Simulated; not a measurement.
Results of a calculation; reference values are marked as such.
All-electron atom: the thorium ion Th2+ in [Rn] 5f1 6d1.

Level of theory: Dirac Kohn-Sham, exchange-only LDA, spin-unpolarised, spherical densities, point nucleus; open shells are shared between the two j in proportion to 2j + 1 (a radial shooting solver on a logarithmic mesh with Libxc functionals).

Energy parts (hartree):
total: -26512.9085
kinetic: 32158.2285
electron-nucleus: -68131.2509
Hartree: 9896.4227
exchange: -436.3088

Orbitals (lengths in bohr, moments of r in powers of bohr; r(max) is where P^2 peaks; r(90%) holds 90 % of the orbital's charge):
| orbital | occ. | eigenvalue (hartree) | <r> | r(max) | r(90%) | small-component weight |
|---|---|---|---|---|---|---|
| 1s1/2 | 2 | -4032.897 | 0.01409 | 0.008442 | 0.0260 | 1.21e-01 |
| 2s1/2 | 2 | -747.2302 | 0.05845 | 0.05019 | 0.0923 | 2.84e-02 |
| 2p1/2 | 2 | -720.0677 | 0.04747 | 0.03602 | 0.0801 | 2.85e-02 |
| 2p3/2 | 4 | -593.9700 | 0.05743 | 0.04470 | 0.0933 | 2.43e-02 |
| 3s1/2 | 2 | -187.3838 | 0.1521 | 0.1415 | 0.225 | 9.71e-03 |
| 3p1/2 | 2 | -175.0507 | 0.1431 | 0.1312 | 0.216 | 9.67e-03 |
| 3p3/2 | 4 | -146.1736 | 0.1611 | 0.1485 | 0.241 | 8.43e-03 |
| 3d3/2 | 4 | -126.4711 | 0.1390 | 0.1144 | 0.216 | 8.33e-03 |
| 3d5/2 | 6 | -120.5443 | 0.1444 | 0.1190 | 0.223 | 8.01e-03 |
| 4s1/2 | 2 | -47.24373 | 0.3317 | 0.3155 | 0.475 | 3.49e-03 |
| 4p1/2 | 2 | -41.73375 | 0.3304 | 0.3117 | 0.479 | 3.39e-03 |
| 4p3/2 | 4 | -34.28292 | 0.3667 | 0.3457 | 0.530 | 2.91e-03 |
| 4d3/2 | 4 | -25.45592 | 0.3645 | 0.3339 | 0.541 | 2.71e-03 |
| 4d5/2 | 6 | -24.07850 | 0.3755 | 0.3438 | 0.556 | 2.59e-03 |
| 4f5/2 | 6 | -12.48717 | 0.3678 | 0.2939 | 0.573 | 2.25e-03 |
| 4f7/2 | 8 | -12.13609 | 0.3733 | 0.2982 | 0.581 | 2.20e-03 |
| 5s1/2 | 2 | -10.60879 | 0.6980 | 0.6604 | 0.987 | 1.10e-03 |
| 5p1/2 | 2 | -8.50930 | 0.7289 | 0.6815 | 1.04 | 1.00e-03 |
| 5p3/2 | 4 | -6.79478 | 0.8093 | 0.7542 | 1.15 | 8.41e-04 |
| 5d3/2 | 4 | -3.73468 | 0.9176 | 0.8231 | 1.34 | 6.53e-04 |
| 5d5/2 | 6 | -3.48457 | 0.9469 | 0.8476 | 1.38 | 6.17e-04 |
| 6s1/2 | 2 | -2.00410 | 1.553 | 1.422 | 2.21 | 2.61e-04 |
| 6p1/2 | 2 | -1.41054 | 1.742 | 1.559 | 2.51 | 2.07e-04 |
| 6p3/2 | 4 | -1.13237 | 1.973 | 1.755 | 2.85 | 1.62e-04 |
| 6d3/2 | 0.4 | -0.48350 | 2.865 | 2.396 | 4.28 | 7.40e-05 |
| 5f5/2 | 0.428571 | -0.46704 | 1.661 | 1.167 | 2.75 | 2.30e-04 |
| 6d5/2 | 0.6 | -0.46245 | 2.972 | 2.489 | 4.43 | 6.86e-05 |
| 5f7/2 | 0.571429 | -0.44539 | 1.712 | 1.192 | 2.84 | 2.19e-04 |

The highest occupied level is 5f7/2 at -12.120 eV. The density falls to 0.001 e/bohr^3 at r = 4.19 bohr.

The run behind this took 0.23 s on one thread (processor not recorded).
